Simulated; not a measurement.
Cost and result for the atomization energy of C$_{6}$F$_{6}$ (`Fc1c(F)c(F)c(F)c(F)c1F`) (12 atoms, 12 bonds).

```xyz
12

F    -1.8285   -1.0599    1.6925
C    -0.9356   -0.5423    0.8661
C    -0.7290   -1.1160   -0.3781
F    -1.4247   -2.1809   -0.7387
C     0.2066   -0.5737   -1.2442
F     0.4040   -1.1209   -2.4314
C     0.9357    0.5423   -0.8661
F     1.8284    1.0597   -1.6927
C     0.7290    1.1160    0.3780
F     1.4246    2.1809    0.7389
C    -0.2067    0.5736    1.2442
F    -0.4038    1.1211    2.4314
```

The species carries charge 0 and has multiplicity 1. The geometry is a stationary point of PBE0-D4/def2-TZVP. Program: an electronic-structure code. All runs use 2 threads of an AMD EPYC 7R13 on a shared host and a share of an NVIDIA H100 80 GB. Times are those of one run each, without the atoms' runs, and a repeat can differ threefold. Electronic energies, without spin–orbit coupling; frozen cores. CCSD(T)/CBS adds CCSD(T) − MP2 in def2-TZVPP to the MP2 limit, and its time is that of the two runs behind it. T1 = 0.013; the RHF reference is unstable towards UHF. B3LYP takes the VWN-RPA correlation (the form of Gaussian; ORCA's B3LYP/G). HSE06 is the plane-wave form, built on full-range PBE exchange.

CCSD(T)/CBS is a level of theory with its own doubt, some kJ/mol a heavy atom from the limit and from the frozen cores, so smaller differences don't rank the functionals.

```json
{"level": "revPBE-D4/def2-TZVPP", "functions": "372", "wall time": "2.3 s", "atomization (kcal/mol)": "1431.9", "difference from CCSD(T)/CBS": "45.9", "per bond": "3.8"}
{"level": "HSE06-D4/def2-TZVPP", "functions": "372", "wall time": "2.3 s", "atomization (kcal/mol)": "1430.1", "difference from CCSD(T)/CBS": "44.1", "per bond": "3.7"}
{"level": "r2SCANh-D4/def2-TZVPP", "functions": "372", "wall time": "2.4 s", "atomization (kcal/mol)": "1396.9", "difference from CCSD(T)/CBS": "10.9", "per bond": "0.9"}
{"level": "PBE-D4/def2-TZVPP (with forces)", "functions": "372", "wall time": "2.9 s", "atomization (kcal/mol)": "1494.0", "difference from CCSD(T)/CBS": "108.0", "per bond": "9.0"}
{"level": "B3LYP-D4/def2-TZVPP (with forces)", "functions": "372", "wall time": "4 s", "atomization (kcal/mol)": "1392.6", "difference from CCSD(T)/CBS": "6.6", "per bond": "0.5"}
{"level": "CCSD(T)/def2-SVP", "functions": "168", "wall time": "4.6 s", "atomization (kcal/mol)": "1324.9", "difference from CCSD(T)/CBS": "-61.1", "per bond": "-5.1"}
{"level": "B2PLYP/def2-TZVPP", "functions": "372", "wall time": "5 s", "atomization (kcal/mol)": "1381.1", "difference from CCSD(T)/CBS": "-4.9", "per bond": "-0.4"}
{"level": "ωB97X-V/def2-TZVPP", "functions": "372", "wall time": "5.5 s", "atomization (kcal/mol)": "1400.4", "difference from CCSD(T)/CBS": "14.4", "per bond": "1.2"}
{"level": "PBE-QIDH/def2-TZVPP", "functions": "372", "wall time": "6 s", "atomization (kcal/mol)": "1399.0", "difference from CCSD(T)/CBS": "13.0", "per bond": "1.1"}
{"level": "RPA@PBE/def2-TZVPP", "functions": "372", "wall time": "6.5 s", "atomization (kcal/mol)": "1237.2", "difference from CCSD(T)/CBS": "-148.8", "per bond": "-12.4"}
{"level": "MP2/def2-QZVPP", "functions": "684", "wall time": "7.5 s", "atomization (kcal/mol)": "1451.0", "difference from CCSD(T)/CBS": "65.0", "per bond": "5.4"}
{"level": "CCSD(T)/def2-TZVPP", "functions": "372", "wall time": "25 s", "atomization (kcal/mol)": "1345.1", "difference from CCSD(T)/CBS": "-40.9", "per bond": "-3.4"}
{"level": "CCSD(T)/CBS(def2)", "functions": "–", "wall time": "32 s", "atomization (kcal/mol)": "1386.0", "difference from CCSD(T)/CBS": "0.0", "per bond": "0.0"}
```

At CCSD(T), def2-SVP lies −61.1 kcal/mol from the extrapolated value and def2-TZVPP −40.9 kcal/mol: correlation converges slowly with the basis, and small sets miss more of it in the bonded molecule than in its fragments. Leaving LDA and LC-ωPBE aside and taking each functional with its dispersion term where it has one, the values, not all of them listed here, spread over 187.0 kcal/mol, from BHLYP-D4 to PBE-D4. LDA lies +243.5 kcal/mol from PBE without D4, its usual overbinding. The D4 term adds +13.7 kcal/mol with B3LYP and +7.2 kcal/mol with PBE0; it sums over pairs of atoms, weighted by their polarisabilities, and B3LYP, whose exchange is more repulsive, gets the larger term.
